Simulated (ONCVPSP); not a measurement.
**Logarithmic derivatives: thorium (Th), ONCV**

* Element: thorium
* Generator: ONCVPSP 4.0.1
* Type: optimised norm-conserving Vanderbilt (ONCV)
* Functional: LDA (Perdew-Wang 92)
* Relativity: scalar-relativistic
* Frozen core: [Xe] 4f14 5d10
* Valence charge: 12
* Reference configuration: 6s2 6p6 6d2 7s1.75 7p0.25
* Partial waves: 6s+7s: rc 2.60 bohr, ncon 4, nbas 9, qcut 4.7 1/bohr, 2 projectors; 6p+7p: rc 3.30 bohr, ncon 5, nbas 8, qcut 5.3 1/bohr, 2 projectors; 6d: rc 2.65 bohr, ncon 4, nbas 8, qcut 3.6 1/bohr, 2 projectors, debl 1.1 Ha; f scattering state at 0.09 Ha: rc 3.15 bohr, ncon 3, nbas 8, qcut 4 1/bohr, 2 projectors, debl 3.1 Ha
* Local potential: polynomial inside 2.15 bohr (lpopt 5, dvloc0 -1 Ha)
* Core correction: Teter function, fcfact 6, rcfact 1.1

In the f channel the program set the typed energies aside and used -0.159, 2.941 Ha.

The phase is arctan(r·R′/R) of the radial function R(r), unwrapped; energies in Ha, scanned from -3 to 5 Ha. A pole is an energy at which the radial function vanishes at the test radius. The pseudo phase is shifted by a multiple of π to meet the all-electron one at the reference energy, and phase errors are pseudo minus all-electron; the curves can meet again beyond the range given. Levels narrower than the energy grid can be missing from the lists of poles.

```tsv
channel	radius (bohr)	reference energy (Ha)	poles, all-electron	poles, pseudo	unbroken range about the reference energy with phases within 0.05 rad	phase error 1 Ha above the reference energy (rad)
s	2.64	-0.18	-1.58, 2.37	-1.58, 1.84, 2.69	below 1.8	-0.005
p	3.35	-0.06	-0.81, 1.48, 4.91	-0.81, 1.46, 3.46	below 2.2	-0.001
d	2.69	-0.13	0.78, 4.93	0.78, 4.04	below 2.1	-0.000
f	3.19	-0.16	-0.10, 1.71, 4.67	-0.06, 3.33	-0.2 to -0.1	+2.509
```

Note: no bound ghost flagged but for a GHOST(-) flag that falls on a real empty level of the atom; GHOST(+) flagged for s at 55.3 eV, f at 90.3 eV.

Phases in the p channel:

| E (Ha) | all-electron | pseudo |
| --- | --- | --- |
| -2.98 | 1.420 | 1.420 |
| -2.54 | 1.402 | 1.402 |
| -2.10 | 1.376 | 1.376 |
| -1.66 | 1.331 | 1.331 |
| -1.22 | 1.200 | 1.200 |
| -0.78 | -1.622 | -1.622 |
| -0.34 | -1.946 | -1.946 |
| 0.10 | -2.845 | -2.846 |
| 0.54 | -4.343 | -4.344 |
| 0.98 | -4.599 | -4.601 |
| 1.42 | -4.701 | -4.704 |
| 1.86 | -4.779 | -4.789 |
| 2.30 | -4.889 | -4.952 |
| 2.74 | -5.322 | -7.102 |
| 3.18 | -7.407 | -7.761 |
| 3.62 | -7.696 | -7.905 |
| 4.06 | -7.778 | -8.536 |
| 4.50 | -7.823 | -10.800 |
| 4.94 | -7.856 | -10.918 |

The ONCVPSP run behind this took 6.5 s of wall time on one thread (processor not recorded).
